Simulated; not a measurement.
Species: Po V. Configuration: [Hg]. Method: scalar-relativistic Kohn-Sham, LDA (Slater exchange, Perdew-Zunger correlation), spin-polarised, spherical densities, finite nucleus; Fermi nuclear charge, rms radius 5.5628 fm; computed with a radial shooting solver on a logarithmic mesh with Libxc functionals.

Local quantities along the radius. ELF = 1/(1 + alpha^2) is the electron localisation function; alpha = (tau - tau_W)/tau_unif compares the Pauli kinetic energy density with that of the uniform gas (summed over spins). tau is taken from the large components.

```
   r/bohr * ELF (the largest magnitude, 0.999, reaches the edge; | marks zero)
 0.001461 |                                                      *
 0.001965 |                                                      *
 0.002642 |                                                      *
 0.003552 |                                                      *
 0.004775 |                                                      *
 0.006472 |                                                     *
 0.008701 |                                                    *
   0.0117 |                                              *
  0.01573 |                              *
  0.02115 |                  *
  0.02866 |                       *
  0.03853 |                                     *
   0.0518 |                                       *
  0.06965 |                         *
  0.09439 |                    *
   0.1269 |                                    *
   0.1706 |                                  *
   0.2294 |               *
   0.3084 |                                *
    0.418 |                                     *
    0.562 |                   *
   0.7555 |                         *
    1.016 |                                    *
    1.366 |                           *
    1.851 |                    *
    2.488 |                 *
    3.346 |         *
    4.498 | *
```

On this mesh the ELF has minima near r = 0.021, 0.081, 0.23, 0.65 bohr, which separate the shells, and maxima near 0.044 (0.74), 0.15 (0.71), 0.36 (0.71), 1.0 (0.67).

Self-consistent cycle (total energy in hartree, residual of the potential): 1: -22131.63432, 3e+01; 2: -22162.67525, 1e+01; 3: -22170.64696, 1e+00; 4: -22170.46505, 1e+00; 5: -22170.54581, 3e-02; 6: -22170.54952, 1e-02; 7: -22170.54954, 9e-03; 8: -22170.54959, 2e-03; 9: -22170.54960, 2e-05; 10: -22170.54960, 2e-05; 11: -22170.54960, 7e-06; 12: -22170.54960, 5e-07; 13: -22170.54960, 8e-09.

Run time: the calculation behind this took 0.39 s on one thread (processor not recorded).
